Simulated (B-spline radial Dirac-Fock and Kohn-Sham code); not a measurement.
## Fm²⁷⁺: eigenvalues, ΔSCF and the reference

System: the Fm²⁷⁺ ion, [Xe] 4f14 5d5.

The density-functional columns are spherical, spin-unpolarised Dirac-Kohn-Sham results without Breit or QED terms: −ε is minus the orbital energy of the initial state and ΔSCF the difference of two total energies. The reference in the last column comes from multi-electron Dirac-Fock with separately optimised hole states, Breit and Lamb-shift corrections added in first order. All numbers are from a radial B-spline solver, in eV; a selection of levels is shown. For the 1s level of heavy atoms much of the gap between ΔSCF and the reference is the Breit and QED part, -991.8 eV here; for other levels the error of the functional can be larger.

```
level    LDA −ε  LDA ΔSCF  Dirac-Fock
   1s  142772.0  143676.1    142676.9
   2s   28144.3   28332.1     28342.0
2p1/2   27292.8   27538.4     27398.8
2p3/2   21452.5   21634.9     21624.0
   3s    7825.9    7891.9      7965.5
3p1/2    7426.2    7497.4      7536.5
3p3/2    6049.5    6110.2      6164.2
3d3/2    5417.1    5488.4      5505.5
3d5/2    5152.1    5220.2      5244.7
   4s    2601.2    2635.9      2688.5
4p1/2    2414.4    2449.4      2489.2
4p3/2    2036.1    2068.0      2109.5
4d3/2    1740.0    1772.4      1796.7
4d5/2    1672.3    1703.8      1728.8
4f5/2    1283.1    1316.4      1317.7
4f7/2    1264.0    1296.9      1299.3
   5s    1104.1    1124.5      1135.2
5p1/2    1023.6    1043.6      1045.2
5p3/2     911.1     929.4       933.6
   5d     775.6     792.9       790.7
```

Values without a named source are computed, but for edge energies of neutral atoms, which are taken from tables.
